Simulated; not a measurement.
Reactions of `C=[CH][Ga]([F])[Br]`.

Calculated with an electronic-structure code (gas phase, PBE0-D4/def2-TZVP geometries, no zero-point term in ΔE). CCSD(T)/CBS is the MP2 limit (def2-TZVPP, def2-QZVPP) plus CCSD(T) − MP2 in def2-TZVPP, frozen cores. This one scheme is used for every species. Functionals use def2-TZVPP. For Br, Ga, Ge outer-core shells are correlated without core-valence functions, which leaves a few kJ/mol of doubt a bond. Scalar relativity is left out up to krypton. One conformer a species, not always the lowest.

```json
{"reaction": "`C=[CH][Ga]([F])[Br]` + dimethylamine → `C[N](C)[Ga]([F])[Br]` + ethylene", "HF/CBS(def2) (kcal/mol)": "-7.5", "B2PLYP (kcal/mol)": "-8.5", "MP2/CBS(def2) (kcal/mol)": "-9.8"}
{"reaction": "`C=[CH][Ga]([F])[Br]` + CH₄ → `C=[CH][Ga]([CH3])[F]` + HBr", "HF/CBS(def2) (kcal/mol)": "38.6", "B2PLYP (kcal/mol)": "34.3", "MP2/CBS(def2) (kcal/mol)": "33.5"}
{"reaction": "`C=[CH][Ga]([F])[Br]` + HBr → `[F][Ga]([Br])[Br]` + ethylene", "HF/CBS(def2) (kcal/mol)": "-30.8", "B2PLYP (kcal/mol)": "-26.7", "MP2/CBS(def2) (kcal/mol)": "-25.7"}
{"reaction": "`C=[CH][Ga]([F])[Br]` + H–F → `C=[CH][Ga]([F])[F]` + HBr", "HF/CBS(def2) (kcal/mol)": "9.1", "B2PLYP (kcal/mol)": "8.9", "MP2/CBS(def2) (kcal/mol)": "12.4"}
{"reaction": "`C=[CH][Ga]([F])[Br]` + `C=[C](C)[GeH3]` → `C=[CH][Ga]([CH3])[F]` + `C=[C]([GeH3])Br`", "HF/CBS(def2) (kcal/mol)": "41.7", "B2PLYP (kcal/mol)": "35.1", "MP2/CBS(def2) (kcal/mol)": "34.1"}
{"reaction": "`C=[CH][Ga]([F])[Br]` + H₂ → `[F][GaH][Br]` + ethylene", "HF/CBS(def2) (kcal/mol)": "-9.7", "B2PLYP (kcal/mol)": "-4.6", "MP2/CBS(def2) (kcal/mol)": "-0.9"}
{"reaction": "`C=[CH][Ga]([F])[Br]` + HCl → `[F][Ga]([Cl])[Br]` + ethylene", "HF/CBS(def2) (kcal/mol)": "-28.2", "B2PLYP (kcal/mol)": "-23.9", "MP2/CBS(def2) (kcal/mol)": "-22.3"}
{"reaction": "`C=[CH][Ga]([F])[Br]` + H–F → `[F][Ga]([F])[Br]` + ethylene", "HF/CBS(def2) (kcal/mol)": "-20.8", "B2PLYP (kcal/mol)": "-16.4", "MP2/CBS(def2) (kcal/mol)": "-11.9"}
{"reaction": "`C=[CH][Ga]([F])[Br]` + `OCCO` → `C=COCCO` + `[F][GaH][Br]`", "HF/CBS(def2) (kcal/mol)": "9.1", "B2PLYP (kcal/mol)": "10.0", "MP2/CBS(def2) (kcal/mol)": "12.7"}
{"reaction": "`C=[CH][Ga]([F])[Br]` + H₂ → `C=[CH][GaH][F]` + HBr", "HF/CBS(def2) (kcal/mol)": "25.7", "B2PLYP (kcal/mol)": "26.5", "MP2/CBS(def2) (kcal/mol)": "29.4"}
```

Give the CCSD(T)/CBS values in the same order. (Best estimate.)

The program gave: -9.2, 32.8, -25.4, 11.4, 34.4, -2.7, -22.2, -12.6, 12.0, 27.3 kcal/mol.

Largest T1 diagnostic: 0.014, for `C=[CH][Ga]([F])[F]`.

Wall times of runs on species here (2 to 14 atoms): PBE0-D4/def2-TZVPP single point (20 runs), 0.05 to 6.5 s each on 2 to 4 threads, plus one NVIDIA H100 GPU for 2 of the runs; MP2/def2-QZVPP single point (13 runs), 3.6 to 31 s each on 2 to 4 threads, plus one NVIDIA H100 GPU for 2 of the runs; PBE0-D4/def2-TZVP relaxation (20 runs), 0.15 to 91 s each on 2 to 4 threads, plus one NVIDIA H100 GPU for 2 of the runs; PBE0-D4/def2-TZVP vibrational analysis (17 runs), 0.15 s to 3.3 min each on 2 to 4 threads, plus one NVIDIA H100 GPU for one of the runs. They ran on various AMD EPYC, Arm Neoverse and Intel Xeon processors (where recorded). Some hosts and some GPUs were shared, so the times are rough. The program was a development build.
